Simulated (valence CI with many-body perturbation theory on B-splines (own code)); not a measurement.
Fl109+ in brief

Method: relativistic CI+MBPT: three valence electrons over a frozen Dirac-Fock core [He], radial functions for each j: 9 s, 9 p, 8 d, 6 f, 3 g, 1 h, with the one-electron correlation potential Σ1, the two-electron term Σ2, the three-electron term Σ3, Breit, model QED; selected CI, second order for the rest, scaled by the run's own slope (own B-spline code, finite nucleus).

The last digits are not significant, and no measured levels were compared; by estimate large intervals hold to a few tenths of a per cent, small ones and those within an open d or f shell to about a per cent. The start configuration was taken from a lighter ion of the sequence.

Levels are named by their leading jj configuration (3d3/2^4 stands for four electrons in 3d with j = 3/2), which in mixed levels can hold well under half, so a name can repeat and another be missing.

Rates and lifetimes use the calculated energies. Strong lines usually hold to 10 to 20 %, long lifetimes can be off by a factor of two.

**Question.** What is the ground level?

**Answer.** (2s^2 2p1/2) J=1/2, composition 100 % 2s2.2p 2P°, g = 0.516.

**Question.** Among levels below 38482 eV, which E1 lines absorb most strongly from the ground level?

**Answer.** to (2s 2p1/2 2p3/2) J=3/2 at 0.09433 nm, f = 0.415; to (2s^2 3d3/2) J=3/2 at 0.03373 nm, f = 0.366; to (2s 2p1/2 2p3/2) J=1/2 at 0.09428 nm, f = 0.213.

**Question.** How well does LS coupling describe the low levels?

**Answer.** Among the lowest 20 levels the leading LS term, summed over configurations, holds 77 % on average. For single configurations the figures are 76 % in LS and 99 % in jj coupling. Terms mix most in the J = 1/2 level at 484 eV, where the leading one holds 45 %.

**Question.** Where does the other parity begin?

**Answer.** At (2s 2p1/2^2) J=1/2, 484 eV.

**Question.** What is the ionisation energy?

**Answer.** 56170 eV.

**Question.** Name the longest-lived excited levels whose lifetime is computed, and their main decay.

**Answer.** (2s 2p1/2^2) J=1/2 at 484 eV lives 26.5 ps, mostly by E1 to (2s^2 2p1/2) J=1/2; (2s 2p1/2 2p3/2) J=5/2 at 12984 eV lives 2.00 ps, mostly by E2 to (2s 2p1/2^2) J=1/2.

**Question.** What are the static dipole polarisabilities of the lowest levels?

**Answer.** (2s^2 2p1/2) J=1/2 1.51e-05 bohr³, of which the core gives 1.98e-08.

The calculation behind this took 10 s (wall time) on one thread of Arm Neoverse V1. The host was shared, so the time is rough.
